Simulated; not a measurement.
An input meant for ZrHF₃⁻ (charge -1, doublet; atoms displaced at random, 0.08 Å in each coordinate).

```yaml
crystal:
  periodic: [true, true, true]
  atoms:
    - {symbol: Zr, position_ang: [-0.120637, 0.055412, 0.093068]}
    - {symbol: H, position_ang: [-0.088074, -0.006987, 1.802124]}
    - {symbol: F, position_ang: [1.805877, 0.088529, -0.739508]}
    - {symbol: F, position_ang: [-0.993706, 1.412622, -0.534114]}
    - {symbol: F, position_ang: [-0.802437, -1.623500, -0.540144]}
basis:
  gaussian: {orbitals: def2-SVP}
total_charge: -1
magnetization: {spin_polarized: true, initial_magnetization: 1}
hamiltonian: {xc: {name: SPW92}}
scf: {lower_state_search: off}
output: {forces: true}
```

```sh
$ dft run in.yaml --threads 2 --pin off --events-out ev --progress --plain --max-ram 4352MiB
```

(1) Predict how the program answers.

## Answers

(1) The input was rejected before any iteration. The species is marked periodic without a cell.
```
Error: YAML parse error: error: line 2 column 3: crystal: missing field `lattice` (a structure is typed as `lattice` and `atoms`, a molecule's as `atoms` in Å alone, or read from a run's directory, `checkpoint`)
 --> <input>:2:3
1 | crystal:
2 |   periodic: [true, true, true]
3 |   atoms:
4 |     - {symbol: Zr, position_ang: [-0.120637, 0.055412, 0.093068]}
```

Run time: the run behind this (5 atoms in its input) lasted 0.05 s of wall time on 2 threads of Intel Xeon Platinum 8259CL. The host was shared with other jobs. The program was a development build.
